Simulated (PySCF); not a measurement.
Compound: C₉H₇ (charge +1).
Bonds: C1–C2 (triple), C2–C3, C3–C4 (aromatic), C4–C5 (aromatic), C5–C6 (aromatic), C6–C7 (aromatic), C7–C8 (aromatic), C8–C9 (aromatic), C3–C9 (aromatic). Hydrogens: H10 on C1; H11 on C4; H12 on C5; H13 on C6; H14 on C7; H15 on C8; H16 on C9.

A GFN2-xTB structure was refined with PySCF, PBE0-D3(BJ)/def2-SVP geometry optimisation, gas phase. Its GFN2-xTB values:

```tsv
coordinate	GFN2-xTB
C1≡C2	1.204 Å
C1–H10	1.053 Å
C2–C3	1.410 Å
C3–C4	1.407 Å
C4–C5	1.381 Å
C4–H11	1.084 Å
C5–C6	1.398 Å
C5–H12	1.084 Å
C6–C7	1.384 Å
C6–H13	1.083 Å
C1–C2–C3	179.9°
C2–C3–C4	116.3°
C3–C4–C5	128.8°
C4–C3–C9	127.4°
C4–C5–C6	129.0°
C5–C6–C7	128.4°
```

Task: How do these coordinates change at the PBE0-D3(BJ)/def2-SVP level?

Result: 
```tsv
coordinate	PBE0-D3(BJ)/def2-SVP (Å or °)	change
C1–H10	1.079	+0.026
C6–H13	1.094	+0.011
C5–H12	1.094	+0.010
C1≡C2	1.214	+0.010
C4–H11	1.094	+0.010
C2–C3	1.419	+0.009
C3–C4	1.414	+0.007
C4–C5	1.388	+0.007
C6–C7	1.389	+0.005
C5–C6	1.402	+0.004
C4–C3–C9	126.3	-1.1
C3–C4–C5	129.3	+0.5
C2–C3–C4	116.7	+0.4
C4–C5–C6	129.4	+0.4
C5–C6–C7	128.1	-0.3
C1–C2–C3	180.0	+0.1
```

The energy falls by 4.1 kJ/mol over 3 energy and gradient evaluations, the largest force component goes from 0.0213 to 3.5e-04 Eh/bohr, and the atoms move by 0.023 Å rms after alignment. The bond that changes most is C1–H10 (terminal alkyne carbon to alkyne hydrogen), which lengthens by 0.026 Å. Bonds longer at the end by more than 0.005 Å: 14 of 16; shorter: 0. Rotational constants go from 3782, 1234, 930.2 to 3770, 1211, 916.9 MHz.

The run used 161 basis functions and 27 SCF cycles in all. Hardware: one thread, Intel Xeon Platinum 8375C at 2.90 GHz (x86_64) (shared host). Cost: 42 s of wall time, 0.76 GiB resident at most.

No frequency check.
